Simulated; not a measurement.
Isoelectronic series with 40 electrons, each ion in its NIST ground configuration. Method: scalar-relativistic Kohn-Sham, SCAN, spin-polarised, spherical densities, finite nucleus; open shells are filled with parallel spins first (spin-orbit coupling, left out, can overturn this in heavy ions); meta-GGA in the generalised Kohn-Sham scheme; Fermi nuclear charge, rms radius of each element as measured or else 0.836 A^(1/3) + 0.57 fm; computed with a radial shooting solver on a logarithmic mesh with Libxc functionals. Total energies (hartree) and orbital eigenvalues (hartree):

ion	configuration	E (hartree)	4d up	4p down	4p up
Tc3+	[Kr] 4d4	-4284.72756	-1.34798	-2.72541	-2.87841
Cd8+	[Kr] 4d4	-5576.85554	-5.22923	-7.34041	-7.57349
I13+	[Kr] 4d4	-7059.14368	-10.86986	-13.74379	-14.04204
Ce18+	[Kr] 4d4	-8736.6669	-18.17048	-21.85438	-22.21271
Eu23+	[Kr] 4d4	-10615.7175	-27.10009	-31.66041	-32.07656
Er28+	[Kr] 4d4	-12703.9063	-37.64797	-43.17140	-43.64433
Ta33+	[Kr] 4d4	-15010.2411	-49.81279	-56.40775	-56.93708
Pt38+	[Kr] 4d4	-17545.4311	-63.59846	-71.39720	-71.98298
Bi43+	[Kr] 4d4	-20322.1974	-79.01235	-88.17341	-88.81600
Ra48+	[Kr] 4d4	-23355.5436	-96.06441	-106.7755	-107.4755
Np53+	[Kr] 4d4	-26664.7968	-114.7664	-127.2476	-128.0058
Cf58+	[Kr] 4d4	-30271.8870	-135.1321	-149.6395	-150.4567
Lr63+	[Kr] 4d4	-34205.0592	-157.1765	-174.0061	-174.8836
Hs68+	[Kr] 4d4	-38501.1126	-180.9157	-200.4080	-201.3471

Cost: 14 timed runs behind this took 0.16 to 0.19 s of wall time each (median 0.18 s), on one thread (processor not recorded).
